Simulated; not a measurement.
Species: Og. Configuration: [Rn] 5f14 6d10 7s2 7p6 (a chosen configuration; the ground configuration is not known). All-electron calculation, scalar-relativistic Kohn-Sham, exchange-only r2SCAN, spin-unpolarised, spherical densities, finite nucleus; meta-GGA in the generalised Kohn-Sham scheme; Fermi nuclear charge, rms radius 6.14 fm (estimated from 0.836 A^(1/3) + 0.57 fm). Program: a radial shooting solver on a logarithmic mesh with Libxc functionals.

Radial electron density D(r) = 4 pi r^2 rho(r):

r (bohr)  D(r) (e/bohr)
0.001771          144.6
0.002062          157.7
0.002419          170.4
0.002839          181.4
0.003305          189.3
0.003879          194.2
0.004552          195.0
0.005342          191.4
0.006219          184.5
0.007298          174.8
0.008564          164.9
0.01005           158.2
0.0117            157.9
0.01373           166.6
0.01611           184.9
0.01891           209.9
0.02201           233.7
0.02583           250.1
0.03031           250.8
0.03529           236.3
0.04141           213.8
0.0486            199.1
0.05703           204.9
0.06639           227.4
0.07791           250.1
0.09143           248.6
0.1073            218.6
0.1249            185.9
0.1466            175.7
0.172             191.4
0.2002            200.3
0.235             175.6
0.2758            127.1
0.3236            91.55
0.3767            84.84
0.4421            88.91
0.5188            82.23
0.6088            64.10
0.7088            47.27
0.8318            35.73
0.9761            28.17
1.145             21.42
1.333             15.52
1.565             10.69
1.836             7.473
2.138             5.449
2.509             3.846
2.944             2.527
3.455             1.475
4.022            0.7674
4.72             0.3230
5.539            0.1105
6.5             0.02998
7.567          0.006836
8.88           0.001088

D(r) has 5 maxima, at r = 0.00434, 0.0282, 0.0837, 0.195, 0.446 bohr, and minima at 0.0110, 0.0506, 0.142, 0.365 bohr, inside which lie 1.76, 10.38, 30.17, 62.69 electrons.

The run behind this took 0.21 s of wall time on one thread (processor not recorded).
